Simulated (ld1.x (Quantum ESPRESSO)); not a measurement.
**uranium: PAW pseudisation with PBEsol, scalar-relativistic reference atom.**

ld1.x (Quantum ESPRESSO) 7.5 input, shortened:

```
&input
   title='U', zed=92., rel=1, dft='PBESOL', iswitch=3,
   config='[Rn] 5f4 6d0 7s2 7p0'
 /
 &inputp
   pseudotype=3, lpaw=.true., tm=.true., lloc=-1, rcloc=3.60,
   nlcc=.true.,
   which_augfun='BG', rmatch_augfun=0.95
 /
8
6S  1  0   2.00   0.00  1.90  2.25  0.0
7S  2  0   2.00   0.00  1.90  2.25  0.0
6P  2  1   6.00   0.00  2.80  3.70  0.0
7P  3  1   0.00   0.00  2.80  3.70  0.0
6D  3  2   0.00   0.00  3.75  4.50  0.0
6D  3  2   0.00   0.30  3.75  4.50  0.0
5F  4  3   4.00   0.00  1.20  1.65  0.0
5F  4  3   0.00   0.70  1.20  1.65  0.0
 &test
   configts(1)='5f4 6s2 6p6 6d0 7s2 7p0'
 /
```

Q: Does the generator finish with these settings?

A: Yes, a potential is produced and its reference levels are reproduced.

Q: Estimate the cutoffs (Ry, on a coarse ladder) from which the occupation-weighted sum of valence levels, in a spherical-Bessel basis at the reference potential, stays within 10 and 1 mRy of its value at 400 Ry.

A: 50 Ry and 80 Ry.

Q: What does a ghost test show?

A: No extra level below or beside the all-electron valence levels (s, p, d, f tested).

Q: Is the overlap operator S = 1 + Σ q|β⟩⟨β| positive definite (Bessel basis up to 400 Ry)?

A: Yes: its lowest eigenvalue is 0.09 (p channel).

Q: Which valence shell sets the plane-wave cutoff?

A: 5f: its level needs 70 Ry to come within 1 mRy, against 15 Ry for 7s.

Test run stopped at test 1 of 7 (negative rho).

Cost: the run behind this took 1.9 s of wall time on one thread (processor not recorded).
